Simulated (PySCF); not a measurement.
**Highest orbital energy against ionisation energy along the 6p block**

Calculated with PySCF 2.14, no spin-orbit coupling. Each cell gives −ε(HOMO) / ΔSCF in eV; NIST values include spin-orbit coupling, (s) semi-empirical, (t) theoretical.

```json
{"species": "Tl²⁺ (def2-QZVPPD with the def2 core potential (60 electrons), ECP)", "UHF": "28.414 / 28.160", "LDA": "26.150 / 30.766", "PBE": "25.747 / 30.310", "PBE0": "26.637 / 29.961", "r2SCAN": "26.016 / 30.125", "NIST (lowest levels)": "29.852"}
{"species": "Pb²⁺ (def2-QZVPPD with the def2 core potential (60 electrons), ECP)", "UHF": "30.101 / 29.765", "LDA": "27.830 / 32.606", "PBE": "27.384 / 32.100", "PBE0": "28.328 / 31.752", "r2SCAN": "27.575 / 31.843", "NIST (lowest levels)": "31.937"}
{"species": "Bi²⁺ (def2-QZVPPD with the def2 core potential (60 electrons), ECP)", "UHF": "23.338 / 23.054", "LDA": "19.727 / 23.884", "PBE": "19.597 / 23.639", "PBE0": "20.708 / 23.666", "r2SCAN": "19.947 / 23.735", "NIST (lowest levels)": "25.571"}
{"species": "Po²⁺ (def2-QZVPPD with the def2 core potential (60 electrons), ECP)", "UHF": "25.960 / 25.602", "LDA": "21.941 / 26.359", "PBE": "21.822 / 26.114", "PBE0": "23.047 / 26.181", "r2SCAN": "22.235 / 26.271", "NIST (lowest levels)": "27.3 ± 0.7 (s)"}
{"species": "At²⁺ (def2-QZVPPD with the def2 core potential (60 electrons), ECP)", "UHF": "28.652 / 28.228", "LDA": "24.170 / 28.840", "PBE": "24.073 / 28.617", "PBE0": "25.424 / 28.735", "r2SCAN": "24.578 / 28.875", "NIST (lowest levels)": "26.58 ± 0.05 (s)"}
{"species": "Rn²⁺ (def2-QZVPPD with the def2 core potential (60 electrons), ECP)", "UHF": "28.167 / 27.532", "LDA": "24.408 / 29.042", "PBE": "24.186 / 28.673", "PBE0": "25.449 / 28.680", "r2SCAN": "24.469 / 28.608", "NIST (lowest levels)": "29.4 ± 1 (s)"}
```

Question: How far is −ε(HOMO) from ΔSCF on average for each method, and why?

Answer: UHF 0.38 eV; LDA -4.54 eV; PBE -4.44 eV; PBE0 -3.23 eV; r2SCAN -4.11 eV. Hartree-Fock orbital energies lack relaxation and so exceed the ΔSCF value; semilocal functionals have convex E(N) from self-interaction, so their HOMO lies far too high; exact exchange moves hybrids part of the way back.

Run times: 5 of the runs behind this (PySCF) took 0.62 to 4.6 s of wall time each (median 1.5 s), on one thread of Arm Neoverse V2. The hosts were shared with other jobs, which can slow a run. Work shared with other runs, such as the integrals, isn't counted.
